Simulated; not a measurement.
`O[CH2][SnH2][SH]` + `F[SiH2]P` → `[PH2][SnH2][SH]` + `OC[SiH2]F`  (redistribution)

Computed with an electronic-structure code on PBE0-D4/def2-TZVP structures; ΔE is electronic, products minus reactants. CCSD(T)/CBS adds triple-zeta CCSD(T) − MP2 to the extrapolated MP2 energy (def2 sets, frozen cores). Functionals use def2-TZVPP. B3LYP here is the variant with VWN-RPA as its local correlation; programs differ in this. def2 core potentials past Kr. For Sn outer-core shells are correlated without core-valence functions, which leaves a few kJ/mol of doubt a bond. One conformer a species, not always the lowest.

(1) Is it downhill or uphill in electronic energy at CCSD(T)/CBS, and by how much? (An estimate is asked.)

(2) What do these levels give: PBE, B3LYP, SCS-MP2/def2-TZVPP, CCSD/def2-TZVPP, MP2/def2-QZVPP, SCS-MP2/def2-QZVPP? (An estimate is asked.)

Largest T1 diagnostic among the species: 0.013.

Results:

(1) Computed: Downhill: ΔE = -0.30 eV.

(2) Computed: PBE -0.26, B3LYP -0.35, SCS-MP2/def2-TZVPP -0.33, CCSD/def2-TZVPP -0.33, MP2/def2-QZVPP -0.31, SCS-MP2/def2-QZVPP -0.34 eV.

In def2-TZVPP, CCSD(T) changes the Hartree–Fock value by +0.18 eV (the triples alone add +0.03 eV) and MP2 changes it by +0.17 eV. From PBE to PBE0 (25 % exact exchange), in def2-TZVPP and without D4, ΔE moves by −0.05 eV.

Wall times of runs on species here (7 to 10 atoms): PBE0-D4/def2-TZVPP single point (4 runs), 2.3 to 3.2 s each on 2 to 4 threads; PBE0-D4/def2-TZVP vibrational analysis (3 runs), 61 s to 2.2 min each on 2 threads. They ran on various AMD EPYC and Arm Neoverse processors. The hosts were shared, so the times are rough. The program was a development build.
